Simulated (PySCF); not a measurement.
Method used: PBE0/pcSseg-1 in PySCF (dipole) on a GFN2-xTB geometry, gas phase. Rigid rotors, one computed conformer each.

Species:
1. `[F:1][C@@H:2]([SiH3:3])[Si@H:4]([Cl:5])[CH2:6][C:7]([F:8])([F:9])[F:10]` with F1–C2–Si4–Cl5 -66°, C2–Si4–C6–C7 -162°
2. `[CH:1]#[C:2][CH2:3][P:4]([CH2:5][SiH3:6])[CH2:7][C:8]([CH3:9])=[O:10]` with C2–C3–P4–C5 -171°, C3–P4–C5–Si6 166°, C3–P4–C7–C8 -46°, P4–C7–C8–C9 109°
3. `C1(C=C1)(C#N)C#C`
4. `[CH3:1][C:2](=[O:3])[S:4][SiH3:5]` with C1–C2–S4–Si5 180°

Rotational constants (MHz) and dipole components (D):

```
set     A      B      C    μa    μb    μc
  P  6208   2313   1740  1.01  0.47  0.00
  Q  1430  679.6  522.2  1.66  0.16  0.43
  R  3786   2755   1763  2.77  3.49  0.00
  S  1282  436.1  399.7  1.27  2.64  0.58
```

Problem. Which set belongs to which species?

Solution. P = 4, Q = 2, R = 3, S = 1.

- 1 (set S): mass 210.0 u, 10 heavy atoms, longest extent 7.4 Å, C1, near-prolate asymmetric top, Ia, Ib, Ic = 394.3, 1159.0, 1264.6 u·Å².
- 2 (set Q): mass 172.0 u, 10 heavy atoms, longest extent 8.9 Å, C1, asymmetric top, Ia, Ib, Ic = 353.5, 743.6, 967.8 u·Å².
- 3 (set R): mass 89.0 u, 7 heavy atoms, longest extent 5.3 Å, Cs, asymmetric top, Ia, Ib, Ic = 133.5, 183.5, 286.6 u·Å².
- 4 (set P): mass 106.0 u, 5 heavy atoms, longest extent 6.1 Å, Cs, asymmetric top, Ia, Ib, Ic = 81.4, 218.5, 290.4 u·Å².

Each constant is 505379 MHz·u·Å² over a principal moment. Point groups hold within 0.08 Å; constants that symmetry makes equal can differ a little in the computed geometry, and forbidden dipole components can keep a residue. No structure here is proved a minimum.

Run times: 4 timed runs behind this (PBE0/pcSseg-1 NMR shielding; inputs of 10 to 23 atoms) took 11 s to 3.7 min of wall time each, on one thread of various Arm Neoverse and Intel Xeon processors (where recorded). Some hosts were shared, so the times are rough.
